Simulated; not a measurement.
The numbers below are computed, except where a source is named.
Question: The mean radii <r> (bohr) of the occupied orbitals of an atom or ion are listed with their occupations. Code: a radial shooting solver on a logarithmic mesh with Libxc functionals. Model: scalar-relativistic Kohn-Sham, LDA (Slater exchange, Perdew-Wang correlation), spin-polarised, spherical densities, finite nucleus; Fermi nuclear charge, rms radius of each element as measured or else 0.836 A^(1/3) + 0.57 fm.

orbital  occ.      <r>
1s up       1  0.01201
1s down     1  0.01201
2s up       1  0.05035
2s down     1  0.05035
2p up       3  0.04812
2p down     3  0.04812
3s up       1   0.1302
3s down     1   0.1302
3p up       3   0.1364
3p down     3   0.1364
3d up       5   0.1247
3d down     5   0.1247
4s up       1   0.2796
4s down     1   0.2796
4p up       3   0.3049
4p down     3   0.3049
4d up       5   0.3151
4d down     5   0.3150
4f up       7   0.3047
4f down     7   0.3047
5s up       1   0.5666
5s down     1   0.5663
5p up       3   0.6432
5p down     3   0.6428
5d up       5   0.7434
5d down     5   0.7431
6s up       1    1.251
6s down     1    1.253
6p up       3    1.604
6p down     3    1.607
5f up       7    1.115
5f down     5    1.121
7s up       1    3.445
6f up       1    16.56

Name the element and its charge. Open shells, if any, are filled with parallel spins first.

Answer: Z = 100, fermium, charge 0: Fm in [Rn] 5f12 7s1 6f1. The 1s radius gives Z: for a bare nucleus <r> = (2 gamma + 1)/(2Z) with gamma = sqrt(1 - (Z/c)^2), 0.01184 bohr for Z = 100, and screening makes it slightly larger (0.01201 here). The occupations add up to 100, and the charge is Z minus that.

The run behind this took 0.51 s of wall time on one thread (processor not recorded).
